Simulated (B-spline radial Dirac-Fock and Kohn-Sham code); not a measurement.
## Rn²⁺ 6p3/2: cross section and angular parameters

System: the Rn²⁺ ion, [Xe] 4f14 5d10 6s2 6p4; threshold 27.29 eV (orbital energy of the model). Calculated with a radial atomic solver, using Dirac-Hartree-Slater photoionisation with a Latter tail; cross sections with all multipoles, angular parameters from the dipole term and its interference with E2.

| hν (eV) | σ (kb) | β | γ | δ |
| --- | --- | --- | --- | --- |
| 50.3 | 494 | 1.479 | 0.199 | -0.016 |
| 50.4 | 492 | 1.477 | 0.200 | -0.016 |
| 51.2 | 478 | 1.455 | 0.207 | -0.017 |
| 78.4 | 163 | 0.494 | 0.300 | -0.029 |
| 80 | 155 | 0.444 | 0.294 | -0.029 |
| 113 | 74.5 | -0.186 | 0.126 | -0.011 |
| 191 | 33.6 | -0.154 | -0.060 | 0.028 |
| 213 | 29.6 | -0.066 | -0.066 | 0.033 |
| 300 | 19.7 | 0.289 | 0.001 | 0.041 |
| 389 | 14.3 | 0.559 | 0.097 | 0.038 |
| 450 | 11.9 | 0.701 | 0.155 | 0.034 |
| 832 | 5.22 | 1.184 | 0.310 | 0.012 |
| 1000 | 3.99 | 1.293 | 0.309 | 0.006 |
| 1670 | 1.80 | 1.526 | 0.193 | -0.004 |
| 2660 | 0.813 | 1.663 | 0.024 | -0.002 |
| 2830 | 0.728 | 1.677 | 0.005 | -0.002 |
| 2930 | 0.684 | 1.684 | -0.004 | -0.001 |
| 2984.4 | 0.662 | 1.688 | -0.009 | -0.001 |
| 3430 | 0.513 | 1.713 | -0.038 | 0.001 |
| 3730 | 0.438 | 1.726 | -0.048 | 0.003 |
| 4710 | 0.279 | 1.754 | -0.036 | 0.007 |
| 4840 | 0.264 | 1.757 | -0.031 | 0.008 |
| 5480 | 0.205 | 1.766 | 0.007 | 0.011 |
| 6000 | 0.170 | 1.771 | 0.047 | 0.012 |
| 7420 | 0.108 | 1.775 | 0.185 | 0.017 |
| 8047.8 | 0.0908 | 1.774 | 0.256 | 0.018 |
| 8690 | 0.0765 | 1.772 | 0.331 | 0.020 |
| 9251.7 | ? | ? | ? | ? |
| 9600 | 0.0611 | 1.767 | 0.442 | 0.022 |
| 12000 | 0.0363 | 1.750 | 0.736 | 0.028 |

Q: Give the values at Ga Kα (9251.7 eV).

A: σ = 0.0665 kb, β = 1.769, γ = 0.399, δ = 0.022.
